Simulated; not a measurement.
Mn+, configuration [Ar] 3d5 4s1 (the NIST ground configuration). Method: scalar-relativistic Kohn-Sham, PBEsol, spin-polarised, spherical densities, finite nucleus; open shells are filled with parallel spins first; Fermi nuclear charge, rms radius 3.7057 fm; computed with a radial shooting solver on a logarithmic mesh with Libxc functionals.

Local quantities along the radius. ELF = 1/(1 + alpha^2) is the electron localisation function; alpha = (tau - tau_W)/tau_unif compares the Pauli kinetic energy density with that of the uniform gas (summed over spins). tau is taken from the large components.

```
   r/bohr * ELF (the largest magnitude, 1, reaches the edge; | marks zero)
 0.004001 |                                                      *
 0.005252 |                                                      *
 0.006893 |                                                      *
 0.009121 |                                                      *
  0.01197 |                                                      *
  0.01571 |                                                      *
  0.02063 |                                                      *
  0.02729 |                                                      *
  0.03582 |                                                     *
  0.04702 |                                                  *
  0.06221 |                                    *
  0.08166 |                  *
   0.1072 |               *
   0.1407 |                             *
   0.1861 |                                          *
   0.2443 |                                            *
   0.3207 |                              *
   0.4243 |        *
    0.557 |                     *
   0.7311 |                                         *
   0.9596 |                                          *
     1.27 |                                *
    1.667 |                 *
    2.188 |              *
    2.894 |                      *
    3.799 |                           *
    4.987 |                     *
    6.546 |        *
    8.661 |*
```

On this mesh the ELF has minima near r = 0.094, 0.42, 1.9 bohr, which separate the shells, and maxima near 0.21 (0.83), 0.84 (0.80), 3.8 (0.50).

Self-consistent cycle (total energy in hartree, residual of the potential): 1: -1156.345068, 2e+00; 2: -1156.915991, 1e+00; 3: -1157.092259, 3e-01; 4: -1157.093921, 2e-01; 5: -1157.099120, 9e-02; 6: -1157.101008, 6e-03; 7: -1157.101016, 2e-03; 8: -1157.101017, 5e-04; 9: -1157.101017, 5e-06; 10: -1157.101017, 7e-06; 11: -1157.101017, 2e-06; 12: -1157.101017, 6e-07; 13: -1157.101017, 5e-09; 14: -1157.101017, 2e-09.

The calculation behind this needed 0.17 s of wall time on one thread (processor not recorded).
